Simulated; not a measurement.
Consider the substitution at a C–Al bond: `[CH3][AlH][CH2][SiH2]F` + `NBO` → `NBOC[SiH2]F` + `[CH3][AlH2]`.

Isolated molecules relaxed with PBE0-D4/def2-TZVP; ΔE leaves out vibrations. CCSD(T)/CBS adds triple-zeta CCSD(T) − MP2 to the extrapolated MP2 energy (def2 sets, frozen cores). This one scheme is used for every species. Functionals use def2-TZVPP. B3LYP here is the variant with VWN-RPA as its local correlation; programs differ in this. Each species was taken in one conformer, which may not be the lowest.

Task: Is it downhill or uphill in electronic energy at CCSD(T)/CBS, and by how much? (Best estimate.)

Result: the program gave: Uphill: ΔE = +138.2 kJ/mol.

Task: What do these levels give: r2SCAN-D4, B3LYP-D4, ωB97M-V, MP2/def2-TZVPP, SCS-MP2/def2-TZVPP, CCSD/def2-TZVPP? (Estimate.)

Result: The calculation gave: r2SCAN-D4 140.3, B3LYP-D4 128.5, ωB97M-V 135.7, MP2/def2-TZVPP 144.4, SCS-MP2/def2-TZVPP 134.8, CCSD/def2-TZVPP 133.8 kJ/mol.

Largest T1 diagnostic among the species: 0.012.

In def2-TZVPP, CCSD(T) changes the Hartree–Fock value by +14.1 kJ/mol (the triples alone add +1.2 kJ/mol) and MP2 changes it by +23.4 kJ/mol.

Wall times of runs on species here: PBE0-D4/def2-TZVP vibrational analysis (2 runs), 36 to 62 s each. They ran on 2 threads (processor not recorded). Development build of the program.
